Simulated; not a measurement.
Isoelectronic series with 39 electrons, each ion in its NIST ground configuration. Method: Dirac Kohn-Sham, BLYP, spin-unpolarised, spherical densities, finite nucleus; open shells are shared between the two j in proportion to 2j + 1; Fermi nuclear charge, rms radius of each element as measured or else 0.836 A^(1/3) + 0.57 fm; computed with a radial shooting solver on a logarithmic mesh with Libxc functionals. Total energies (hartree) and orbital eigenvalues (Ry):

ion    configuration  E (hartree)      4d5/2      4d3/2      4p3/2
Rf65+       [Kr] 4d3  -35117.7037  -325.5539  -333.9455  -354.5273
Db66+       [Kr] 4d3  -35975.2639  -334.8047  -343.6091  -364.5080
Sg67+       [Kr] 4d3  -36849.2049  -344.1845  -353.4172  -374.6347
Bh68+       [Kr] 4d3  -37739.9841  -353.6935  -363.3703  -384.9078
Hs69+       [Kr] 4d3  -38648.3640  -363.3317  -373.4688  -395.3278
Mt70+       [Kr] 4d3  -39573.2635  -373.0997  -383.7138  -405.8959
Ds71+       [Kr] 4d3  -40516.8395  -382.9971  -394.1052  -416.6118

Cost: 7 timed runs behind this took 0.11 s of wall time each, on one thread (processor not recorded).
